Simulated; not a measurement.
Dispersion coefficients C6 (hartree bohr^6) between ground-configuration atoms and ions, from the Casimir-Polder integral (3/pi) of alpha_A(iw) alpha_B(iw). Calculated with a radial shooting solver on a logarithmic mesh with Libxc functionals: non-relativistic Kohn-Sham, PBE, spin-polarised, spherical densities, point nucleus; open shells are filled with parallel spins first (spin-orbit coupling, left out, can overturn this in heavy ions). Response by self-consistent Sternheimer equations with the Hartree and adiabatic LDA kernel. For heavy and open-shell atoms this level of theory can miss by tens of per cent.

C6,No2+,Ac3+,Rb3+,At,Ca+,Sm+,Zr2+,Ne,Pt
No2+,60.06,,,,,,,,
Ac3+,71.42,86.48,,,,,,,
Rb3+,35.10,42.36,20.78,,,,,,
At,157.5,199.2,96.32,531.3,,,,,
Ca+,114.0,148.9,71.04,461.5,510.6,,,,
Sm+,164.4,212.8,101.8,643.9,705.2,976.7,,,
Zr2+,57.26,70.56,34.38,173.8,141.6,199.9,59.38,,
Ne,21.13,25.41,12.46,57.69,42.86,61.41,20.62,7.488,
Pt,148.0,188.6,90.81,530.4,516.6,718.0,169.8,54.60,558.7

Static polarisabilities (bohr^3): No2+ ([Rn] 5f14) 7.921, Ac3+ ([Rn]) 10.85, Rb3+ ([Ar] 3d10 4s2 4p4) 5.073, At ([Hg] 6p5) 42.18, Ca+ ([Ar] 4s1) 72.74, Sm+ ([Xe] 4f6 6s1) 103.6, Zr2+ ([Kr] 4d2) 12.06, Ne ([Ne]) 3.104, Pt ([Xe] 4f14 5d9 6s1) 60.57. The combination rule 2 Ca Cb / ((alpha_b/alpha_a) Ca + (alpha_a/alpha_b) Cb) gives 137.0 for Zr2+-Ca+, against 141.6 from the integral.

Run times: 9 timed runs behind this took 0.29 to 5.5 s of wall time each (median 1.6 s), on one thread (processor not recorded).
